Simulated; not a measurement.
Values are calculated unless marked as measured or tabulated.
Problem. All-electron atom: Am VI in [Rn] 5f4. Level of theory: Dirac Kohn-Sham, PBE, spin-unpolarised, spherical densities, point nucleus; open shells fill j = l - 1/2 first (a radial shooting solver on a logarithmic mesh with Libxc functionals).

Spin-orbit splittings of the eigenvalues, e(l+1/2) - e(l-1/2), with zeta = 2 splitting/(2l+1) and mean radii in bohr:

shell  occ.  splitting (eV)  zeta (eV)  <r> j=l-1/2  <r> j=l+1/2
2p        6            4499       2999      0.04332      0.05398
3p        6            1045      697.0       0.1314       0.1505
3d       10           208.0      83.19       0.1295       0.1351
4p        6           277.1      184.7       0.3014       0.3387
4d       10           50.36      20.14       0.3341       0.3451
4f       14           13.49      3.854       0.3312       0.3366
5p        6           68.47      45.65       0.6482       0.7265
5d       10           10.32      4.129       0.8021       0.8287
5f        4           1.480     0.4227        1.132        1.154
6p        6               ?          ?        1.454        1.640

Estimate the 6p splitting.

Solution. 13.13 eV (zeta = 8.754 eV).

The calculation behind this took 0.18 s (wall time) on one thread (processor not recorded).
